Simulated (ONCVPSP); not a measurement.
# Th (Z = 90), ONCV: configuration errors across variants

```json
{
 "Element": "thorium",
 "Generator": "ONCVPSP 4.0.1",
 "Type": "optimised norm-conserving Vanderbilt (ONCV)",
 "Functional": "PBE",
 "Relativity": "scalar-relativistic",
 "Frozen core": "[Xe] 4f14 5d10",
 "Valence charge": "12",
 "Reference configuration": "6s2 6p6 6d2 7s2",
 "Partial waves": "6s+7s: rc 2.55 bohr, ncon 4, nbas 8, qcut 3.8 1/bohr, 2 projectors; 6p: rc 2.35 bohr, ncon 4, nbas 8, qcut 4.8 1/bohr, 2 projectors, debl 2.2 Ha; 6d: rc 4.00 bohr, ncon 3, nbas 8, qcut 3.4 1/bohr, 2 projectors, debl 3.9 Ha; f scattering state at 0.29 Ha: rc 3.50 bohr, ncon 4, nbas 8, qcut 3.1 1/bohr, 1 projector",
 "Local potential": "polynomial inside 2.05 bohr (lpopt 5, dvloc0 0 Ha)",
 "Core correction": "Teter function fitted to the true core (icmod 2), fcfact 0.5"
}
```

In the f channel the program set the typed energies aside and used -0.140 Ha.

All-electron excitation energies from the reference (eV): (1) 6s2 6p6 6d2 7s1 6.886; (2) 6s2 6p6 6d2 7s0 19.070; (3) 6s2 6p6 6d1 7s0 37.888; (4) 6s2 6p6 6d2 7s1.5 2.812.

Errors AE − PS in meV (a dash: test not solved or not reliable):

| change | (1) | (2) | (3) | (4) | bound ghosts | GHOST(+) flags above zero |
| --- | --- | --- | --- | --- | --- | --- |
| base | -26 | -144 | -203 | -5.7 | none | s, d |
| local potential polynomial inside 2.05 bohr (lpopt 5, dvloc0 -2 Ha) | -26 | -143 | -202 | -5.7 | none | s, p, d, f |
| local potential polynomial inside 2.05 bohr (lpopt 5, dvloc0 -1 Ha) | -26 | -144 | -202 | -5.7 | none | s, p, d |
| local potential polynomial inside 2.05 bohr (lpopt 5, dvloc0 0.5 Ha) | -26 | -144 | -203 | -5.7 | none | s, d |
| local potential polynomial inside 2.05 bohr (lpopt 5, dvloc0 1.5 Ha) | -26 | -144 | -203 | -5.7 | none | d |
| local potential polynomial inside 2.05 bohr (lpopt 5, dvloc0 3 Ha) | -26 | -145 | -204 | -5.7 | none | d |
| local potential polynomial inside 2.05 bohr (lpopt 5, dvloc0 5 Ha) | -27 | -150 | -211 | -6.0 | none | d |
| local potential polynomial inside 2.05 bohr (lpopt 5, dvloc0 6.5 Ha) | -26 | -144 | -202 | -5.7 | none | d |
| local potential polynomial inside 2.05 bohr (lpopt 5, dvloc0 8 Ha) | -26 | -144 | -203 | -5.7 | none | d |
| local potential polynomial inside 2.05 bohr (lpopt 5, dvloc0 9.5 Ha) | -26 | -144 | -203 | -5.7 | none | d |

(1) Give the same row for: local potential polynomial inside 2.05 bohr (lpopt 5, dvloc0 4.5 Ha).

Results:

(1) -27, -146, -205, -5.8; bound ghosts: none; GHOST(+) flags above zero: d.

Run times: 11 timed runs behind this took 5 to 5.4 s of wall time each (median 5.2 s), on one thread (processor not recorded).
